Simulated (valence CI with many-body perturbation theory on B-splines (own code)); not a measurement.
**Valence orbitals of Rg⁷⁷⁺**

Method: valence CI with perturbative core correlation (CI+MBPT): six valence electrons over a frozen Dirac-Fock core [Ar] 3d10, a basis of 9 s, 9 p, 8 d, 6 f, 3 g, 1 h functions for each j, with the one-electron correlation potential Σ1 (screened to all orders), the two-electron term Σ2, the three-electron term Σ3, Breit, model QED; selected single and double excitations, second order for the rest, scaled by the run's own slope (own B-spline code, finite nucleus).

The last digits are not significant, and no measured levels were compared; by estimate large intervals hold to a few tenths of a per cent, small ones and those within an open d or f shell to about a per cent. Among the levels kept, up to 740 cm⁻¹ of a level comes from second order outside the variational space, and about a tenth of that is noise between levels of different J, which matters for small intervals. The start configuration was taken from a lighter ion of the sequence.

These are the spectroscopic orbitals of the CI (the correlating ones are not listed), shaped by the core and the other valence electrons. h is the expectation value of the core's Dirac-Fock operator, without the valence repulsion; Σ1 is computed up to l = 3 at one energy for each symmetry, that of its lowest orbital but kept below the first core excitation, so for empty shells it is not the orbital's own correlation shift; Breit and QED include the response of the core, and the two lowest orbitals of each symmetry also the frequency dependence of Breit exchange, which makes a step in that column.

| Orbital | h (hartree) | Σ1 (cm⁻¹) | Breit (cm⁻¹) | QED (cm⁻¹) | ⟨r⟩ (bohr) |
| --- | --- | --- | --- | --- | --- |
| 4s1/2 | -293.37 | -19587 | 87167 | 61874 | 0.2151 |
| 5s1/2 | -175.91 | -7017 | 38472 | 28503 | 0.3617 |
| 6s1/2 | -117.09 | -3395 | 19883 | 15220 | 0.5479 |
| 7s1/2 | -83.496 | -1933 | 11777 | 9098 | 0.7719 |
| 4p1/2 | -285.84 | -22116 | 135749 | 14861 | 0.2093 |
| 5p1/2 | -172.21 | -7980 | 60768 | 6853 | 0.3585 |
| 6p1/2 | -115.03 | -3905 | 31211 | 3693 | 0.5467 |
| 7p1/2 | -82.239 | -2236 | 18611 | 2218 | 0.7730 |
| 4p3/2 | -251.35 | -14835 | 56295 | 14628 | 0.2407 |
| 5p3/2 | -155.75 | -6085 | 26493 | 7047 | 0.3987 |
| 6p3/2 | -105.93 | -3151 | 17224 | 3911 | 0.5955 |
| 7p3/2 | -76.68 | -1863 | 10500 | 2396 | 0.8305 |
| 4d3/2 | -240.84 | -18707 | 53319 | -1015 | 0.2271 |
| 5d3/2 | -150.62 | -7365 | 25321 | -344 | 0.3893 |
| 6d3/2 | -103.06 | -3785 | 14060 | -153 | 0.5895 |
| 4d5/2 | -234.56 | -16269 | 34664 | 1480 | 0.2348 |
| 5d5/2 | -147.51 | -6379 | 15831 | 841 | 0.3987 |
| 6d5/2 | -101.29 | -3278 | 8910 | 507 | 0.6007 |
| 4f5/2 | -224.02 | -17378 | 26330 | -1875 | 0.2073 |
| 5f5/2 | -142.72 | -5680 | 11075 | -880 | 0.3760 |
| 4f7/2 | -221.97 | -15509 | 13233 | -505 | 0.2107 |
| 5f7/2 | -141.61 | -5120 | 5662 | -199 | 0.3800 |
| 5g7/2 | -138.91 |  | 1573 | -268 | 0.3406 |
| 5g9/2 | -138.39 |  | 387 | 52.8 | 0.3427 |

Among the shells of the start configuration 4s2 4p4, Σ1 is largest in size for 4p1/2, where it is 0.035 % of h.

Lowest root of each symmetry, sizes in configuration state functions:

| J | Parity | Roots | Reference | Variational | Second order | Change by selected CI (cm⁻¹) | Change by second order (cm⁻¹) |
| --- | --- | --- | --- | --- | --- | --- | --- |
| 0 | even | 4 | 19 | 37085 | 595709 | -35286 | -9 |
| 1 | even | 4 | 37 | 60000 | 1783840 | -53674 | -160 |
| 2 | even | 8 | 56 | 59992 | 3120895 | -29698 | -177 |
| 3 | even | 4 | 45 | 60000 | 3225983 | -48004 | -452 |
| 4 | even | 5 | 35 | 59974 | 3213246 | -47767 | -460 |
| 5 | even | 2 | 15 | 52214 | 2227531 | -51195 | -167 |
| 0 | odd | 3 | 18 | 34489 | 735395 | -44340 | -14 |
| 1 | odd | 6 | 47 | 59994 | 2002611 | -45331 | -123 |
| 2 | odd | 8 | 62 | 59938 | 3509753 | -44196 | -366 |
| 3 | odd | 6 | 65 | 59997 | 3795637 | -45633 | -309 |
| 4 | odd | 5 | 56 | 60000 | 4174799 | -44446 | -489 |
| 5 | odd | 2 | 39 | 57114 | 3358786 | -52321 | -121 |

Time and hardware: the run behind this took 12 min of wall time on one thread of Intel Xeon at 2.3 GHz. The host was shared with other jobs.
